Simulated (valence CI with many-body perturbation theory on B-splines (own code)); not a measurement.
**Hs68+: calculated level list**

Computed by valence CI with perturbative core correlation (CI+MBPT): four valence electrons over a frozen Dirac-Fock core [Kr], radial functions for each j: 9 s, 9 p, 10 d, 8 f, 5 g, 3 h, 1 i, with the one-electron correlation potential Σ1 (screened to all orders), the two-electron term Σ2, the three-electron term Σ3, Breit, model QED; selected single and double excitations, second order for the rest (own B-spline code, finite nucleus).

No measured spectrum was set against this ion. As an estimate, large intervals hold to a few tenths of a per cent, small ones and those within an open d or f shell to about a per cent. The list stops below the first excitations out of the core. Only levels of the ground parity were solved; by the run's estimate the other parity begins above the list, which can be wrong where configurations are misplaced.

Levels 1 to 5 of 5, with energies above the lowest level, (4d3/2^4) J=0. "Leading %" is the weight of the configuration and term that name the level; weights of strongly mixed levels are sums over their largest components and can fall short. In the jj column 3d3/2^4 stands for four electrons in 3d with j = 3/2. Lifetimes count E1, E2, E3, M1 and M2 decay at the calculated energies, and are blank where another channel may lead or the interval is too uncertain; long ones can be off by a factor of two.

```
No.  Configuration  Term  J  E (cm⁻¹)  Leading %  Lifetime      g             Leading jj
  1            4d4    3P  0         0         62                         4d3/2^4 (100 %)
  2            4d4    5D  1   1015400         51   42.6 ns  1.490  4d3/2^3 4d5/2 (100 %)
  3            4d4    1G  4   1082400         27            1.044  4d3/2^3 4d5/2 (100 %)
  4            4d4    1D  2   1104300         22   17.0 μs  1.161   4d3/2^3 4d5/2 (99 %)
  5            4d4    3F  3   1119100         32            1.081   4d3/2^3 4d5/2 (99 %)
```

The ionisation energy to 4d3 2D_3/2 of the next ion comes out as 5024.5 eV (NIST: 5020 ± 50 eV (theoretical)). All 5 levels together are meant to be complete up to 1923200 cm⁻¹.

Run time: the run behind this took 2.4 min on one thread of AMD EPYC 7R43 (Zen 3). The host was shared, so the time is rough.
